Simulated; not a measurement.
The nuclear charge of neutral protactinium is varied continuously with 91 electrons held in [Rn] 5f2 6d1 7s2. Method: scalar-relativistic Kohn-Sham, SCAN, spin-unpolarised, spherical densities, finite nucleus; meta-GGA in the generalised Kohn-Sham scheme; Fermi nuclear charge, rms radius 5.6995 fm; computed with a radial shooting solver on a logarithmic mesh with Libxc functionals. By the Hellmann-Feynman theorem dE/dZ = E(electron-nucleus)/Z, the electronic potential at the nucleus (averaged over a nucleus of fixed radius). The scalar-relativistic energy here is not variational (the density holds large components alone), so the two differ by a part that grows with Z.

| Z | E (hartree) | E(electron-nucleus)/Z (hartree) | HOMO | e(HOMO) (eV) | <r> HOMO (bohr) |
|---|---|---|---|---|---|
| 90.8 | -27042.1500 | -751.947 | 5f | -0.217 | 1.706 |
| 90.9 | -27118.3495 | -753.332 | 5f | -1.129 | 1.657 |
| 91 | -27194.6917 | -754.717 | 5f | -2.095 | 1.617 |
| 91.1 | -27271.1769 | -756.102 | 6d | -2.981 | 3.220 |
| 91.2 | -27347.8046 | -757.489 | 6d | -3.654 | 3.145 |
| 91.3 | -27424.5755 | -758.876 | 6d | -4.354 | 3.076 |
| 91.4 | -27501.4894 | -760.264 | 6d | -5.077 | 3.014 |
| 91.5 | -27578.5464 | -761.653 | 6d | -5.823 | 2.956 |
| 91.6 | -27655.7467 | -763.043 | 6d | -6.591 | 2.903 |
| 91.7 | -27733.0904 | -764.434 | 6d | -7.379 | 2.853 |
| 91.8 | -27810.5777 | -765.827 | 6d | -8.187 | 2.807 |
| 91.9 | -27888.2088 | -767.220 | 6d | -9.014 | 2.763 |
| 92 | -27965.9836 | -768.616 | 6d | -9.859 | 2.722 |

The central difference of E at Z = 91 is -764.137 hartree, to compare with the third column; the second derivative is -14.3 hartree.

Time and hardware: 13 timed runs behind this took 0.22 to 0.34 s of wall time each (median 0.23 s), on one thread (processor not recorded).
